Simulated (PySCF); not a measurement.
## AtI3: fields on a plane

These are results of PBE0 in PySCF with At def2-SVP with ECP60, I def2-SVP with ECP28; scalar-relativistic core potentials, no spin–orbit coupling; density-fitted integrals, not measurements.

The singlet minimum has At–I 2.915 Å (×3); I–At–I 120.0° (×3).

The plane holds At1 at (0.00, 0.00), I2 at (2.91, 0.00), I3 at (-1.46, 2.52), I4 at (-1.46, -2.52) Å. Columns run from x = -3.45 to 5.25 Å, rows from y = 4.95 (top) to -4.65 Å, in steps of 0.3 Å. Other isomers or separated fragments may lie lower. Core electrons replaced by a potential are absent, the electrostatic potential uses the reduced nuclear charge, and values within about 0.7 Å of such atoms have no physical meaning.

Q: Give the electron localisation function (set to 0 where the density is under 0.005 e/Å³). Lower edges of the bins: '_' 0.000, '.' 0.084, ':' 0.167, '-' 0.251, '=' 0.334, '+' 0.418, '*' 0.502, '#' 0.585, '%' 0.669, '@' 0.752; top 0.84, each point printed twice.

A: 
```
______________..____________________________________________
__________..::::::::::..____________________________________
______..::--====++++++==::__________________________________
__....::==++**##%%%%##**==::________________________________
..::--++**####%%@@@@@@%%**==::______________________________
::--++####**==++##@@@@@@##++::______________________________
--++##%%**--====--**@@@@%%**--______________________________
==##@@%%--++@@@@##--%%@@%%++::______________________________
++%%@@%%--%%..__@@--**@@%%++..______________________________
**%%@@@@--**@@%%%%::**%%**--..________::--====--::__________
**%%@@@@**::++++----####==::..______::==**####**++--..______
++##@@@@@@**==--==****==--::......::==##%%@@@@%%##++--..____
--**##%%@@%%%%##**++======--::....--##%%@@@@@@@@%%##==::____
::--++**####**++==============--::++%%@@%%%%%%@@@@%%++--..__
__..::----------====--==========--**%%**--::--++%%%%**--..__
________....::--==--**@@@@**--====****::++@@##--++##**--..__
__________..::======@@....@@======**==--@@__##**--####==..__
__________..::======@@....@@======**==--@@__##**--####==..__
________....::--==--**@@@@**--====****::++@@##--++##**--..__
__..::----------====--==========--**%%**--::--++%%%%**--..__
::--++**####**++==============--::++%%@@%%%%%%@@@@%%++--..__
--**##%%@@%%%%##**++======--::....--##%%@@@@@@@@%%##==::____
++##@@@@@@**==--==****==--::......::==##%%@@@@%%##++--..____
**%%@@@@**::++++----####==::..______::==**####**++--..______
**%%@@@@--**@@%%%%::**%%**--..________::--====--::__________
++%%@@%%--%%..__@@--**@@%%++..______________________________
==##@@%%--++@@@@##--%%@@%%++::______________________________
--++##%%**--====--**@@@@%%**--______________________________
::--++####**==++##@@@@@@##++::______________________________
..::--++**####%%@@@@@@%%**==::______________________________
__....::==++**##%%%%##**==::________________________________
______..::--====++++++==::__________________________________
__________..::::::::::..____________________________________
```

Q: Give the electron density (e/Å³) (cut at 5 e/Å³). Every second row and column.

A: 
```
0.00 0.00 0.00 0.00 0.00 0.00 0.00 0.00 0.00 0.00 0.00 0.00 0.00 0.00 0.00
0.00 0.01 0.02 0.03 0.03 0.02 0.01 0.00 0.00 0.00 0.00 0.00 0.00 0.00 0.00
0.01 0.03 0.12 0.28 0.27 0.11 0.03 0.01 0.00 0.00 0.00 0.00 0.00 0.00 0.00
0.02 0.11 0.59 3.23 1.80 0.42 0.07 0.01 0.00 0.00 0.00 0.00 0.00 0.00 0.00
0.03 0.20 1.42 5.00 5.00 0.68 0.11 0.02 0.00 0.00 0.00 0.00 0.00 0.00 0.00
0.02 0.15 0.76 4.76 2.23 0.44 0.10 0.03 0.01 0.02 0.03 0.03 0.02 0.01 0.00
0.01 0.05 0.20 0.40 0.40 0.31 0.22 0.10 0.05 0.09 0.21 0.23 0.10 0.03 0.00
0.00 0.01 0.04 0.10 0.31 1.26 2.29 0.55 0.18 0.37 1.19 1.49 0.44 0.07 0.01
0.00 0.00 0.02 0.07 0.55 5.00 5.00 2.28 0.35 0.70 5.00 5.00 1.04 0.13 0.02
0.00 0.01 0.02 0.08 0.42 5.00 5.00 1.25 0.28 0.56 5.00 5.00 0.73 0.11 0.01
0.01 0.03 0.09 0.18 0.29 0.50 0.56 0.24 0.10 0.20 0.52 0.57 0.23 0.05 0.01
0.02 0.09 0.42 0.92 0.73 0.32 0.12 0.05 0.03 0.04 0.08 0.09 0.04 0.01 0.00
0.03 0.19 1.19 5.00 5.00 0.60 0.11 0.02 0.01 0.01 0.01 0.01 0.01 0.00 0.00
0.02 0.17 1.04 5.00 5.00 0.60 0.10 0.01 0.00 0.00 0.00 0.00 0.00 0.00 0.00
0.01 0.06 0.29 0.73 0.65 0.23 0.05 0.01 0.00 0.00 0.00 0.00 0.00 0.00 0.00
0.00 0.01 0.05 0.10 0.10 0.05 0.01 0.00 0.00 0.00 0.00 0.00 0.00 0.00 0.00
0.00 0.00 0.01 0.01 0.01 0.01 0.00 0.00 0.00 0.00 0.00 0.00 0.00 0.00 0.00
```

No spin–orbit coupling is included, which matters more the heavier the element.

The PySCF run behind this (4 atoms in its input) needed 1.9 s (wall time) on 2 threads of Arm Neoverse V1. The host was shared with other jobs.
